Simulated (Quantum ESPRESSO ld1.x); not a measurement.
The numbers below are computed, except where a source is named.
Problem. These are the eigenvalues of the occupied orbitals of an atom or ion with whole-number occupations (hartree). Level of theory: Dirac Kohn-Sham, relativistic LDA (MacDonald-Vosko exchange, VWN5 correlation), spin-unpolarised, spherical densities, point nucleus (ld1.x of Quantum ESPRESSO 7.5).

| orbital | eigenvalue |
|---|---|
| 1s1/2 | -6019.1886 |

Which element is it, and in what charge state? The configuration may be excited. Open shells, if any, fill j = l - 1/2 first.

Solution. Z = 101, mendelevium, charge +100: Md100+ in 1s1. The 1s level, -6019.2 hartree, gives Z - s = 109.7 by -(Z - s)^2/2, which with screening and relativity narrows Z to a few neighbours, and the depths must fix Z and the occupations together.

Cost: the run behind this took 0.55 s of wall time on one thread of Intel Xeon at 2.6 GHz. The host was shared, so the time is rough.
